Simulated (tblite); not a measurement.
C6H9P.
SMILES: `Cc1ccp(C)c1`

Computed with GFN2-xTB (tblite): harmonic, unscaled wavenumbers at the GFN2-xTB geometry, gas phase. Against measured fundamentals such values can be off by several per cent, at times by over 20.

Harmonic wavenumbers (cm⁻¹): 94.0, 112.0, 158.2, 178.1, 270.5, 317.7, 398.2, 491.2, 537.1, 604.6, 718.3, 750.9, 758.6, 781.0, 814.5, 875.1, 882.4, 888.2, 922.6, 1007.3, 1024.2, 1090.1, 1122.2, 1215.4, 1294.2, 1340.7, 1398.5, 1437.2, 1443.1, 1476.7, 1478.2, 1520.1, 1615.4, 2998.5, 3009.7, 3012.3, 3018.6, 3020.3, 3043.9, 3073.1, 3095.7, 3097.6.

A = 4556, B = 1624, C = 1395 MHz; mass 112.044 u (most abundant isotopes); point group C1, symmetry number 1.

Task: What is the zero-point energy?

Result: ½Σν̃ = 28193 cm⁻¹ = 337.26 kJ/mol.

Task: What is S at 500 K and 1 bar for an ideal gas of classical rigid rotors and harmonic oscillators?

Result: Translation 178.45, rotation 122.91, vibration 149.99: S = 451.4 J/(mol K).

Task: And Cp and H(500 K) − H(0)?

Result: Cp = 198.88 J/(mol K), of which vibrations give 165.63 (their classical limit is 42 R = 349.2); H(500 K) − H(0) = 57.73 kJ/mol without the zero-point energy, 41.10 from vibrations.

Task: What must be added to the electronic energy to get the Gibbs energy at 500 K and 1 bar?

Result: ZPE + [H(500 K) − H(0)] − T·S = 337.26 + 57.73 − 225.68 = 169.31 kJ/mol.

Task: Blend soft modes into free rotors: weight 1/[1 + (100 cm⁻¹/ν̃)⁴] for the oscillator and the rest for a rotor with moment μB/(μ + B), μ = h/(8π²ν), B = 10⁻⁴⁴ kg m². What vibrational entropy results?

Result: 145.07 J/(mol K) in place of 149.99, which changes −T·S at 500 K by +2.46 kJ/mol.

Task: How do the functions run with temperature in this model?

Result: 
| T (K) | S (J/(mol K)) | Cp (J/(mol K)) | H − H(0) (kJ/mol) | G − H(0) (kJ/mol) | ln q(vib) |
| --- | --- | --- | --- | --- | --- |
| 150 | 295.4 | 79.7 | 8.17 | -36.15 | 1.56 |
| 250 | 344.2 | 115.1 | 17.86 | -68.19 | 3.33 |
| 298.15 | 366.0 | 133.2 | 23.84 | -85.29 | 4.23 |
| 400 | 410.3 | 169.2 | 39.28 | -124.85 | 6.19 |
| 600 | 489.8 | 223.2 | 78.87 | -215.03 | 10.13 |
| 900 | 590.8 | 274.3 | 154.13 | -377.64 | 15.87 |

q(vib) and H(0) count from the zero-point level.

Task: Which modes carry the vibrational entropy at 500 K?

Result: 94.0 cm⁻¹: 19.21; 112.0 cm⁻¹: 17.76; 158.2 cm⁻¹: 14.93; 178.1 cm⁻¹: 13.96; 270.5 cm⁻¹: 10.60; 317.7 cm⁻¹: 9.34 J/(mol K); the other 36 give 64.18 together.

Hindered rotation and anharmonicity are outside this model. The structure is chiral; the term R ln 2 for an equal mix with its mirror image is left out.

The GFN2-xTB harmonic vibrations run behind this (16 atoms in its input) took 0.38 s of wall time on one thread of Arm Neoverse V2. The host was shared, so the time is rough.
